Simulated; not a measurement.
# Redistribution: C4H9N + Se(CH3)(SiH3) → C3H7N + C2H8SeSi

Species: C4H9N `C=CNCC`, singlet; Se(CH3)(SiH3), singlet; C3H7N (N-methylethenamine) `C=CNC`, singlet; C2H8SeSi `CC[Se][SiH3]`, singlet. The partners trade CH3 for H; both sit on C, so the bond types are kept.

Shapes, held fixed at every level: PBE0-D4/def2-TZVP. Flexible molecules stand in one conformer, not always the lowest. Programs: an electronic-structure code. Electronic energies: no zero-point or thermal term.

```csv
level,kind,ΔE (kJ/mol),less CCSD(T)/def2-TZVPP
HF/def2-TZVPP,Hartree–Fock,+6.2,+0.7
PBE-D4/def2-TZVPP,GGA,+5.3,-0.2
B3LYP-D4/def2-TZVPP,global hybrid,+5.5,0.0
wB97X-V/def2-TZVPP,range-separated hybrid,+6.8,+1.3
B2PLYP/def2-TZVPP,double hybrid,+5.3,-0.2
MP2/def2-TZVPP,perturbation theory,+4.3,-1.2
CCSD/def2-TZVPP,coupled cluster or CI,+5.6,+0.1
CCSD(T)/def2-TZVPP,coupled cluster or CI,+5.5,0.0
```

The highest level, CCSD(T)/def2-TZVPP, gives ΔE = +5.5 kJ/mol; the levels span +4.3 to +6.8. The column of differences is taken from that level and isn't an error. No measured value is set beside it here. Relativity is left out for Se. Outer-core shells of Se are correlated in most correlated rows, in sets that cover them unevenly.

Cost: 23 timed runs behind this (inputs of 9 to 14 atoms) needed 2.5 s to 4 min of wall time each (median 6.5 s), on 2 to 4 threads of AMD EPYC 7R13 or Arm Neoverse V1 (where recorded), plus one NVIDIA H100 GPU for 5 of the runs. Some hosts and some GPUs were shared, and the program was a development build.
